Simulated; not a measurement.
Values are calculated unless marked as measured or tabulated.
Am LXIII, configuration [Ar] 3d10 4s2 4p3.

Code: a radial shooting solver on a logarithmic mesh with Libxc functionals. Model: scalar-relativistic Kohn-Sham, LB94 model potential, spin-polarised, spherical densities, finite nucleus; open shells are filled with parallel spins first (spin-orbit coupling, left out, can overturn this in heavy ions); Fermi nuclear charge, rms radius 5.9048 fm.

Energy parts (Ry):
kinetic: 65797.1317
electron-nucleus: -128085.4931
Hartree: 8790.1539
(The LB94 potential has no energy functional, so no total or exchange-correlation energy is given.)

Orbitals (lengths in bohr, moments of r in powers of bohr; <r^-3> diverges for s and p1/2; r(max) is where P^2 peaks):
orbital,occ.,eigenvalue (Ry),<r>,<r^-3>,r(max)
1s up,1,-9526.152,0.01299,-,0.007655
1s down,1,-9526.122,0.01299,-,0.007655
2s up,1,-2030.248,0.05442,-,0.04587
2s down,1,-2030.029,0.05443,-,0.04587
2p up,3,-1718.657,0.05111,55030,0.03953
2p down,3,-1718.357,0.05112,55020,0.03954
3s up,1,-713.1912,0.1387,-,0.1292
3s down,1,-713.0562,0.1388,-,0.1293
3p up,3,-626.3827,0.1426,14050,0.1323
3p down,3,-626.2948,0.1428,14030,0.1324
3d up,5,-557.3788,0.1292,1528,0.1078
3d down,5,-557.2923,0.1293,1526,0.1078
4s up,1,-349.0268,0.2748,-,0.2722
4s down,1,-348.7612,0.2740,-,0.2716
4p up,3,-316.5878,0.2878,4992,0.2863
4p down,0,-316.1669,0.2870,5050,0.2856

The highest occupied level is 4p up at -4307.4 eV. The spin density at the nucleus is -261.7 e/bohr^3 (1s -158.9, 2s 176.3, 3s 214.7, 4s -493.9). For comparison, the ionisation energy in NIST's Atomic Spectra Database is 4191 eV (theoretical). In exact Kohn-Sham theory the highest level is minus the ionisation energy; the functional's error, spin-orbit coupling or QED terms that a run lacks, the filling of open shells and the uncertainty of a tabulated value can all part the two. The density falls to 0.001 e/bohr^3 at r = 0.74 bohr. The electron density at the nucleus is 8.777e+06 e/bohr^3 (large components only). Summed over all electrons, <r^2> = 0.8576 bohr^2, which gives a Langevin (diamagnetic) susceptibility term of -0.679 x 10^-6 cm^3/mol. Spin moment in Bohr magnetons: 3.

Timing: the calculation behind this took 0.21 s on one thread (processor not recorded).
